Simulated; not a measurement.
## Nudged elastic band run: CH6ClFN2Si

Input file:

```yaml
crystal:
  periodic: [false, false, false]
  atoms:
    - { symbol: "N", position_ang: [-0.592754, -1.645156, -0.430826] }
    - { symbol: C, position_ang: [-0.652398, -0.683194, 0.592789] }
    - { symbol: F, position_ang: [-1.76861, 0.237759, 0.465783] }
    - { symbol: Si, position_ang: [0.876343, 0.460053, 0.506702] }
    - { symbol: "N", position_ang: [0.652773, 1.254866, -1.017231] }
    - { symbol: Cl, position_ang: [0.863834, 1.697748, 2.202456] }
    - { symbol: H, position_ang: [-1.401659, -2.275853, -0.461338] }
    - { symbol: H, position_ang: [-0.434113, -1.226176, -1.354806] }
    - { symbol: H, position_ang: [-0.791223, -1.176036, 1.578994] }
    - { symbol: H, position_ang: [2.199361, -0.239223, 0.500813] }
    - { symbol: H, position_ang: [1.391711, 1.848432, -1.402317] }
    - { symbol: H, position_ang: [-0.266164, 1.69158, -1.147118] }
basis:
  gaussian: { orbitals: def2-SVP }
hamiltonian:
  xc: pbe
  dispersion: d4
neb:
  order_check: false
  images: 9
  f_tol: 0.05
  max_iterations: 49
  final_atoms:
    - { symbol: "N", position_ang: [-1.41942822, -0.82561363, -0.36312952] }
    - { symbol: C, position_ang: [-0.16912909, -1.07274842, 0.24678581] }
    - { symbol: F, position_ang: [-0.24848279, -1.73250904, 1.51395965] }
    - { symbol: Si, position_ang: [0.74823982, 0.58315142, 0.50161612] }
    - { symbol: "N", position_ang: [1.15865785, 1.17865895, -1.06614233] }
    - { symbol: Cl, position_ang: [-0.6193424, 1.77466386, 1.58815075] }
    - { symbol: H, position_ang: [-2.00243047, -0.19720969, 0.20452527] }
    - { symbol: H, position_ang: [-1.94682308, -1.680381, -0.57667126] }
    - { symbol: H, position_ang: [0.43422293, -1.74262076, -0.40699847] }
    - { symbol: H, position_ang: [1.98600954, 0.48507329, 1.3329891] }
    - { symbol: H, position_ang: [1.73741759, 2.01606929, -1.16713684] }
    - { symbol: H, position_ang: [0.41818933, 1.15826573, -1.77404726] }
  initial_path:
    images:
      - { positions_ang: [[-0.592754, -1.645156, -0.430826], [-0.652398, -0.683194, 0.592789], [-1.76861, 0.237759, 0.465783], [0.876343, 0.460053, 0.506702], [0.652773, 1.254866, -1.017231], [0.863834, 1.697748, 2.202456], [-1.401659, -2.275853, -0.461338], [-0.434113, -1.226176, -1.354806], [-0.791223, -1.176036, 1.578994], [2.199361, -0.239223, 0.500813], [1.391711, 1.848432, -1.402317], [-0.266164, 1.69158, -1.147118]] }
      - { positions_ang: [[-0.72385344, -1.52275986, -0.46679566], [-0.57790424, -0.75140369, 0.55948208], [-1.60670104, -0.04858441, 0.69169235], [0.86702288, 0.48214667, 0.50092102], [0.76057562, 1.22249886, -1.03573541], [0.63999637, 1.78388143, 2.02997137], [-1.52527684, -1.91136427, -0.43792727], [-0.66133904, -1.37553593, -1.24793323], [-0.55862206, -1.31661114, 1.32803919], [2.16543637, -0.11447631, 0.6508376], [1.4443526, 1.87639061, -1.312413], [-0.14658616, 1.62061804, -1.22623803]] }
      - { positions_ang: [[-0.85495287, -1.40036372, -0.50276532], [-0.50341049, -0.81961339, 0.52617517], [-1.44479209, -0.33492781, 0.9176017], [0.85770275, 0.50424033, 0.49514004], [0.86837824, 1.19013172, -1.05423982], [0.41615874, 1.87001485, 1.85748674], [-1.64889469, -1.54687554, -0.41451655], [-0.88856509, -1.52489586, -1.14106046], [-0.32602112, -1.45718628, 1.07708437], [2.13151173, 0.01027038, 0.8008622], [1.4969942, 1.90434922, -1.22250901], [-0.02700832, 1.54965609, -1.30535806]] }
      - { positions_ang: [[-0.98605231, -1.27796758, -0.53873498], [-0.42891673, -0.88782308, 0.49286825], [-1.28288313, -0.62127122, 1.14351105], [0.84838263, 0.526334, 0.48935906], [0.97618086, 1.15776458, -1.07274423], [0.19232111, 1.95614828, 1.68500211], [-1.77251253, -1.1823868, -0.39110582], [-1.11579113, -1.67425579, -1.0341877], [-0.09342018, -1.59776142, 0.82612956], [2.0975871, 0.13501707, 0.95088679], [1.54963581, 1.93230783, -1.13260501], [0.09256952, 1.47869413, -1.38447809]] }
      - { positions_ang: [[-1.11715175, -1.15557144, -0.57470464], [-0.35442297, -0.95603277, 0.45956134], [-1.12097417, -0.90761463, 1.36942039], [0.8390625, 0.54842767, 0.48357807], [1.08398347, 1.12539744, -1.09124863], [-0.03151652, 2.04228171, 1.51251749], [-1.89613037, -0.81789807, -0.36769509], [-1.34301718, -1.82361572, -0.92731493], [0.13918076, -1.73833656, 0.57517475], [2.06366247, 0.25976376, 1.10091139], [1.60227741, 1.96026645, -1.04270102], [0.21214735, 1.40773217, -1.46359812]] }
      - { positions_ang: [[-1.24825118, -1.0331753, -0.6106743], [-0.27992922, -1.02424247, 0.42625442], [-0.95906522, -1.19395803, 1.59532974], [0.82974238, 0.57052133, 0.47779709], [1.19178609, 1.09303029, -1.10975304], [-0.25535415, 2.12841513, 1.34003286], [-2.01974822, -0.45340934, -0.34428437], [-1.57024322, -1.97297565, -0.82044216], [0.3717817, -1.8789117, 0.32421994], [2.02973784, 0.38451045, 1.25093599], [1.65491901, 1.98822506, -0.95279702], [0.33172519, 1.33677022, -1.54271815]] }
      - { positions_ang: [[-1.28248659, -0.99166297, -0.56116534], [-0.25776919, -1.03394366, 0.3903607], [-0.81694873, -1.30166823, 1.57905572], [0.81344187, 0.57304735, 0.4825609], [1.18516044, 1.11015603, -1.1010309], [-0.3281518, 2.05766488, 1.38965644], [-2.01628467, -0.40216941, -0.23452244], [-1.64555919, -1.91445672, -0.77168798], [0.38426994, -1.85165351, 0.17797626], [2.02099218, 0.40462302, 1.26734661], [1.67141872, 1.9937939, -0.99566499], [0.34901802, 1.30106932, -1.58898397]] }
      - { positions_ang: [[-1.316722, -0.95015063, -0.51165639], [-0.23560916, -1.04364485, 0.35446697], [-0.67483225, -1.40937844, 1.5627817], [0.79714135, 0.57557337, 0.4873247], [1.17853479, 1.12728176, -1.09230876], [-0.40094945, 1.98691462, 1.43928001], [-2.01282112, -0.35092948, -0.12476051], [-1.72087516, -1.85593779, -0.7229338], [0.39675819, -1.82439532, 0.03173258], [2.01224652, 0.42473559, 1.28375723], [1.68791844, 1.99936275, -1.03853295], [0.36631085, 1.26536842, -1.63524979]] }
      - { positions_ang: [[-1.35095741, -0.9086383, -0.46214743], [-0.21344914, -1.05334604, 0.31857325], [-0.53271576, -1.51708864, 1.54650768], [0.78084084, 0.57809938, 0.49208851], [1.17190914, 1.14440749, -1.08358662], [-0.4737471, 1.91616437, 1.48890359], [-2.00935757, -0.29968955, -0.01499859], [-1.79619113, -1.79741886, -0.67417962], [0.40924644, -1.79713713, -0.11451111], [2.00350086, 0.44484816, 1.30016786], [1.70441815, 2.00493159, -1.08140092], [0.38360368, 1.22966752, -1.68151562]] }
      - { positions_ang: [[-1.38519281, -0.86712596, -0.41263848], [-0.19128911, -1.06304723, 0.28267953], [-0.39059928, -1.62479884, 1.53023367], [0.76454033, 0.5806254, 0.49685231], [1.16528349, 1.16153322, -1.07486447], [-0.54654475, 1.84541411, 1.53852717], [-2.00589402, -0.24844962, 0.09476334], [-1.87150711, -1.73889993, -0.62542544], [0.42173468, -1.76987894, -0.26075479], [1.9947552, 0.46496072, 1.31657848], [1.72091787, 2.01050044, -1.12426888], [0.4008965, 1.19396663, -1.72778144]] }
      - { positions_ang: [[-1.41942822, -0.82561363, -0.36312952], [-0.16912909, -1.07274842, 0.24678581], [-0.24848279, -1.73250904, 1.51395965], [0.74823982, 0.58315142, 0.50161612], [1.15865785, 1.17865895, -1.06614233], [-0.6193424, 1.77466386, 1.58815075], [-2.00243047, -0.19720969, 0.20452527], [-1.94682308, -1.680381, -0.57667126], [0.43422293, -1.74262076, -0.40699847], [1.98600954, 0.48507329, 1.3329891], [1.73741759, 2.01606929, -1.16713684], [0.41818933, 1.15826573, -1.77404726]] }
```

Command:

```bash
$ dft run input.yaml --threads 2 --pin off --max-ram 3072MiB --backend cpu --events-out ev --progress --plain --runs-dir out
```

Output, in part (warnings, iteration lines, the closing report on the highest movable image, with atoms numbered from 0):

```
NEB end point (image 0): max|allowed force component| = 1.319e-2 eV/Å (the criterion of neb.relax_end_points is 1.000e-2)
NEB end point (image 10): max|allowed force component| = 8.149e-3 eV/Å (the criterion of neb.relax_end_points is 1.000e-2)
NEB iter   1: max|band force component| = 5.983e1 eV/Å  barrier→ = 18.3421 eV  barrier← = 18.3646 eV  Δτ_max = 0.1989 Å  (316 SCF iters)
NEB iter   2: max|band force component| = 1.530e1 eV/Å  barrier→ = 7.8028 eV  barrier← = 7.8254 eV  Δτ_max = 0.1996 Å  (291 SCF iters)
NEB iter   3: max|band force component| = 4.303e0 eV/Å  barrier→ = 2.5975 eV  barrier← = 2.6200 eV  Δτ_max = 0.1990 Å  (276 SCF iters)
NEB iter   4: max|band force component| = 2.388e0 eV/Å  barrier→ = 1.3953 eV  barrier← = 1.4178 eV  Δτ_max = 0.1990 Å  (268 SCF iters)
NEB iter   5: max|band force component| = 1.701e0 eV/Å  barrier→ = 0.8099 eV  barrier← = 0.8324 eV  Δτ_max = 0.1974 Å  (265 SCF iters)
NEB iter   6: max|band force component| = 1.185e0 eV/Å  barrier→ = 0.5768 eV  barrier← = 0.5993 eV  Δτ_max = 0.2000 Å  (262 SCF iters)
NEB iter   7: max|band force component| = 2.781e0 eV/Å  barrier→ = 0.6548 eV  barrier← = 0.6773 eV  Δτ_max = 0.1004 Å  (268 SCF iters)
NEB iter   8: max|band force component| = 4.386e-1 eV/Å  barrier→ = 0.5049 eV  barrier← = 0.5274 eV  CI = image 5  Δτ_max = 0.2000 Å  (268 SCF iters)
NEB iter   9: max|band force component| = 2.704e-1 eV/Å  barrier→ = 0.5104 eV  barrier← = 0.5329 eV  CI = image 5  Δτ_max = 0.1974 Å  (273 SCF iters)
NEB iter  10: max|band force component| = 2.565e-1 eV/Å  barrier→ = 0.4995 eV  barrier← = 0.5220 eV  CI = image 5  Δτ_max = 0.1956 Å  (269 SCF iters)
NEB iter  11: max|band force component| = 3.410e-1 eV/Å  barrier→ = 0.4842 eV  barrier← = 0.5067 eV  CI = image 5  Δτ_max = 0.1010 Å  (256 SCF iters)
NEB iter  12: max|band force component| = 2.084e-1 eV/Å  barrier→ = 0.4755 eV  barrier← = 0.4981 eV  CI = image 5  Δτ_max = 0.1006 Å  (265 SCF iters)
NEB iter  13: max|band force component| = 1.380e-1 eV/Å  barrier→ = 0.4704 eV  barrier← = 0.4929 eV  CI = image 5  Δτ_max = 0.1006 Å  (265 SCF iters)
NEB iter  14: max|band force component| = 1.642e-1 eV/Å  barrier→ = 0.4679 eV  barrier← = 0.4904 eV  CI = image 5  Δτ_max = 0.0500 Å  (271 SCF iters)
NEB iter  15: max|band force component| = 9.869e-2 eV/Å  barrier→ = 0.4661 eV  barrier← = 0.4886 eV  CI = image 5  Δτ_max = 0.0501 Å  (265 SCF iters)
NEB iter  16: max|band force component| = 6.069e-2 eV/Å  barrier→ = 0.4655 eV  barrier← = 0.4880 eV  CI = image 5  Δτ_max = 0.0208 Å  (275 SCF iters)
NEB iter  17: max|band force component| = 3.263e-2 eV/Å  barrier→ = 0.4652 eV  barrier← = 0.4877 eV  CI = image 5  Δτ_max = 0.0000 Å  (525 SCF iters)
Total energy: -27205.55270319 eV, -999.7856212562 hartree
Atom 0 at    -1.309012    -0.711860    -0.567853 Å, force    -0.000402     0.015419    -0.017264 eV/Å
Atom 1 at    -0.381249    -0.904447     0.550784 Å, force     0.001766    -0.005043     0.015728 eV/Å
Atom 2 at    -1.124130    -0.964073     1.724052 Å, force     0.001088    -0.001200     0.003052 eV/Å
Atom 3 at     0.821820     0.601647     0.590808 Å, force     0.009360     0.001981     0.008334 eV/Å
Atom 4 at     1.055429     0.983592    -1.079559 Å, force    -0.016093     0.006113    -0.021152 eV/Å
Atom 5 at    -0.076997     2.096452     1.756414 Å, force    -0.003330    -0.001181    -0.001567 eV/Å
Atom 6 at    -2.202820    -1.150060    -0.302958 Å, force    -0.004465    -0.005211     0.003993 eV/Å
Atom 7 at    -0.966627    -1.236596    -1.383013 Å, force     0.000189    -0.005826    -0.003321 eV/Å
Atom 8 at     0.194977    -1.865776     0.484650 Å, force    -0.000404     0.004920    -0.001679 eV/Å
Atom 9 at     2.150180     0.305033     1.219493 Å, force     0.003356    -0.000923    -0.001741 eV/Å
Atom 10 at     1.737079     1.694474    -1.356831 Å, force     0.006294    -0.003225     0.013731 eV/Å
Atom 11 at     0.178451     1.096415    -1.602086 Å, force     0.002641    -0.005824     0.001885 eV/Å
Dipole moment:     0.114344    -0.311589    -0.621719 e Å
```

The run converged. A vibrational analysis at the climbing image gives one clearly imaginary mode, 254i cm⁻¹: a first-order saddle point.

Final band (atoms are numbered from 1 in the order of the input):

```json
{"image": "0", "path coordinate (Å)": "0.00", "energy (kcal/mol)": "0.0", "dihedral H8–N1–C2–Si4 (°)": "-52"}
{"image": "1", "path coordinate (Å)": "0.91", "energy (kcal/mol)": "0.9", "dihedral H8–N1–C2–Si4 (°)": "-51"}
{"image": "2", "path coordinate (Å)": "1.83", "energy (kcal/mol)": "3.8", "dihedral H8–N1–C2–Si4 (°)": "-43"}
{"image": "3", "path coordinate (Å)": "2.74", "energy (kcal/mol)": "8.5", "dihedral H8–N1–C2–Si4 (°)": "23"}
{"image": "4", "path coordinate (Å)": "3.66", "energy (kcal/mol)": "9.7", "dihedral H8–N1–C2–Si4 (°)": "57"}
{"image": "5", "path coordinate (Å)": "4.57", "energy (kcal/mol)": "10.7", "dihedral H8–N1–C2–Si4 (°)": "97"}
{"image": "6", "path coordinate (Å)": "5.13", "energy (kcal/mol)": "9.1", "dihedral H8–N1–C2–Si4 (°)": "121"}
{"image": "7", "path coordinate (Å)": "5.69", "energy (kcal/mol)": "4.5", "dihedral H8–N1–C2–Si4 (°)": "144"}
{"image": "8", "path coordinate (Å)": "6.26", "energy (kcal/mol)": "1.1", "dihedral H8–N1–C2–Si4 (°)": "164"}
{"image": "9", "path coordinate (Å)": "6.82", "energy (kcal/mol)": "-0.2", "dihedral H8–N1–C2–Si4 (°)": "173"}
{"image": "10", "path coordinate (Å)": "7.38", "energy (kcal/mol)": "-0.5", "dihedral H8–N1–C2–Si4 (°)": "177"}
```

The run took 6.9 min on 2 threads of Arm Neoverse V1, on a shared host, peak memory 0.18 GiB.
